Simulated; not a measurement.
All-electron atom: the strontium ion Sr2+ in [Kr].

All-electron calculation, scalar-relativistic Kohn-Sham, r2SCAN, spin-unpolarised, spherical densities, finite nucleus; meta-GGA in the generalised Kohn-Sham scheme; Fermi nuclear charge, rms radius 4.224 fm. Program: a radial shooting solver on a logarithmic mesh with Libxc functionals.

Energy parts (Ry):
| part | energy |
|---|---|
| total | -6358.76754 |
| kinetic | 6521.02588 |
| electron-nucleus | -15276.31907 |
| Hartree | 2606.67875 |
| exchange-correlation | -210.15310 |

Orbitals (lengths in bohr, moments of r in powers of bohr):
orbital  occ.  eigenvalue (Ry)     <r^2>   <1/r>
1s          2        -1175.234  0.002068   38.99
2s          2        -160.8112   0.03502   8.719
2p          6        -142.8345   0.02766   8.497
3s          2        -26.09811    0.2765   2.925
3p          6        -20.23106    0.2891   2.765
3d         10        -10.58136    0.3025   2.506
4s          2         -4.11235     2.091  0.9865
4p          6         -2.72832     2.735  0.8549

The highest occupied level is 4p at -37.121 eV. Summed over all electrons, <r^2> = 26.14 bohr^2, which gives a Langevin (diamagnetic) susceptibility term of -20.7 x 10^-6 cm^3/mol.

Cost: the run behind this took 0.11 s (wall time) on one thread (processor not recorded).
